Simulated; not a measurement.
The O4–H5 bond of H5InO2 (SMILES O.[OH][InH2]) is stretched (multiplicity 1, the rest rigid).
Geometry at rest (charge 0, multiplicity 1):
```xyz
8

In     0.420    -0.219    -0.139
H      0.743    -1.683     0.696
H      1.377     0.966    -0.927
O     -1.564    -0.046    -0.718
H     -2.073    -0.861    -0.702
O     -0.753     1.194     1.417
H     -1.486     0.975     0.786
H     -0.608     2.146     1.376
```

Cores are frozen in the correlated methods. Filled d and f shells under p-block atoms count as core.

Run with an electronic-structure code (Gaussian basis) for Hartree–Fock, density functionals and correlated methods. Each number belongs to the level named beside it. In def2 rows elements past Kr take small-core potentials, without spin–orbit coupling.

FIC-MRCISD+Q on CASSCF(4,3)/def2-SVP, total energies (hartree):

| R (Å) | CASSCF | MRCISD | weight c² of the reference |
|---|---|---|---|
| 0.961 | -341.742749 | -342.165915 | 0.89484 |
| 1.682 | -341.627939 | -342.039096 | 0.89409 |
| 3.076 | -341.583156 | -341.986223 | 0.89600 |

Q: Add the Davidson correction (E_MRCISD − E_CASSCF)(1 − c²)/c² and give the energies above the first point at the three levels.

A: 
Corrections (hartree): -0.049731, -0.048705, -0.046786. Above the first point (kcal/mol):
- R = 1.682 Å: CASSCF 72.0, MRCISD 79.6, with the correction 80.2
- R = 3.076 Å: CASSCF 100.1, MRCISD 112.8, with the correction 114.6

Doubts at one or more of the structures used: active orbitals that take no part (FIC-MRCISD+Q on CASSCF(4,3)/def2-SVP).

The program is a code for electronic structure.
